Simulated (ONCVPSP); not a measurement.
**Am: what ONCVPSP 4.0.1 does with a changed input**

Command:

```bash
oncvpspr.x < Am.dat > Am.out
```

Input:

```
# ATOM AND REFERENCE CONFIGURATION
# atsym  z   nc   nv     iexc    psfile
  Am 95.00   13    4        3      upf
#
#   n    l    f
    1    0    2.00
    2    0    2.00
    2    1    6.00
    3    0    2.00
    3    1    6.00
    3    2   10.00
    4    0    2.00
    4    1    6.00
    4    2   10.00
    4    3   14.00
    5    0    2.00
    5    1    6.00
    5    2   10.00
    5    3    7.00
    6    0    2.00
    6    1    6.00
    7    0    0.50
#
# PSEUDOPOTENTIAL AND OPTIMIZATION
# lmax
    3
#
#   l,   rc,      ep,       ncon, nbas, qcut
    0    1.80    0.00    3    7    5.60
    1    2.55    0.00    4    7    6.00
    2    2.35    0.20    4    3    4.70
    3    1.75    0.00    5   10    8.60
#
# LOCAL POTENTIAL
# lloc, lpopt,  rc(5),   dvloc0
    4    5    1.45    4.00
#
# VANDERBILT-KLEINMAN-BYLANDER PROJECTORs
# l, nproj, debl
    0    2    2.00
    1    2    2.70
    2    2    3.30
    3    2    1.70
#
# MODEL CORE CHARGE
# icmod, fcfact, rcfact
    0    0.00    0.00
#
# LOG DERIVATIVE ANALYSIS
# epsh1, epsh2, depsh
   -4.00    5.00    0.02
#
# OUTPUT GRID
# rlmax, drl
    6.00    0.01
#
# TEST CONFIGURATIONS
# ncnf
    4
# nvcnf
#   n    l    f
    4
    5    3    7.00
    6    0    2.00
    6    1    6.00
    7    0    2.00
#
    4
    5    3    7.00
    6    0    2.00
    6    1    6.00
    7    0    1.00
#
    4
    5    3    7.00
    6    0    2.00
    6    1    6.00
    7    0    0.00
#
    4
    5    3    7.00
    6    0    1.00
    6    1    6.00
    7    0    2.00
#
```

This is an input that runs to its end, with one change: nbas of l = 2 set to 3. The unchanged file is no sound one. Note: no bound ghost flagged; GHOST(+) flagged for s at 69.7 eV, p3/2 at 137.0 eV.

Question: How does the run end?

Answer: The program refuses the input: "test_data: must have ncon+3 <= nbas <= ncon+5, l= 2".

```
ONCVPSP  (Optimized Norm-Conservinng Vanderbilt PSeudopotential)
relativistic version 4.0.1

test_data: must have ncon+3 <= nbas <= ncon+5, l=   2
 for nproj=2
ERROR: test_data found   1 ERROR; stopping
```
